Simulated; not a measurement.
`[I][GaH][CH]1CO1` + H₂ → `[GaH2][CH]1CO1` + HI  (hydrogenolysis of a Ga–I bond)

Computed with an electronic-structure code on PBE0-D4/def2-TZVP structures; ΔE is electronic, products minus reactants. CCSD(T)/CBS adds triple-zeta CCSD(T) − MP2 to the extrapolated MP2 energy (def2 sets, frozen cores). This one scheme is used for every species. def2 core potentials past Kr. For Ga, I outer-core shells are correlated without core-valence functions, which leaves a few kJ/mol of doubt a bond. Scalar relativity is left out up to krypton. Each species was taken in one conformer, which may not be the lowest.

`[I][GaH][CH]1CO1`:

Cartesian coordinates in Å:
```
I 2.638 -0.451 1.476
Ga 1.192 1.101 0.168
C -0.614 0.402 -0.168
C -0.838 -1.047 -0.295
O -1.191 -0.377 0.887
H 1.821 2.455 -0.285
H -1.339 1.041 -0.673
H -1.672 -1.392 -0.902
H 0.002 -1.734 -0.208
```

H₂:

```xyz
2

H    -0.238    0.064    0.280
H     0.238   -0.064   -0.280
```

`[GaH2][CH]1CO1`:

Z-matrix (Å, degrees):
```
C
C 1 1.476
O 1 1.443 2 57.4
Ga 1 1.969 2 119.8 3 103.2
H 1 1.090 2 114.6 3 -101.6
H 2 1.089 1 120.2 3 -104.0
H 2 1.088 1 118.6 3 104.6
H 4 1.570 1 121.0 2 143.1
H 4 1.568 1 117.0 2 -35.9
```

HI:

Z-matrix (Å, degrees):
```
I
H 1 1.610
```

```csv
species,CCSD(T)/CBS(def2) energy (Eh)
`[I][GaH][CH]1CO1`,-2375.05627
H₂,-1.17544
`[GaH2][CH]1CO1`,-2078.14528
HI,-298.03592
```

Task: Work out ΔE.

Result: ΔE = (-2078.14528) + (-298.03592) − (-2375.05627) − (-1.17544) = 0.05051 Eh = +31.7 kcal/mol.

Largest T1 diagnostic among the species: 0.013.

From BLYP to BHLYP (50 % exact exchange), in def2-TZVPP and without D4, ΔE moves by +0.8 kcal/mol. In def2-TZVPP, CCSD(T) changes the Hartree–Fock value by +2.1 kcal/mol (the triples alone add +1.1 kcal/mol) and MP2 changes it by +5.4 kcal/mol.

Wall times of runs on species here (2 to 9 atoms): PBE0-D4/def2-TZVPP single point (4 runs), 0.05 to 4.4 s each; PBE0-D4/def2-TZVP relaxation (4 runs), 0.15 s to 1.8 min each; CCSD(T)/def2-TZVPP single point (4 runs), 0.1 s to 6.7 min each; PBE0-D4/def2-TZVP vibrational analysis (4 runs), 0.15 s to 3.2 min each. They ran on 2 to 4 threads of Arm Neoverse V1 or Arm Neoverse V2 (where recorded). Some hosts were shared, and the program was a development build.
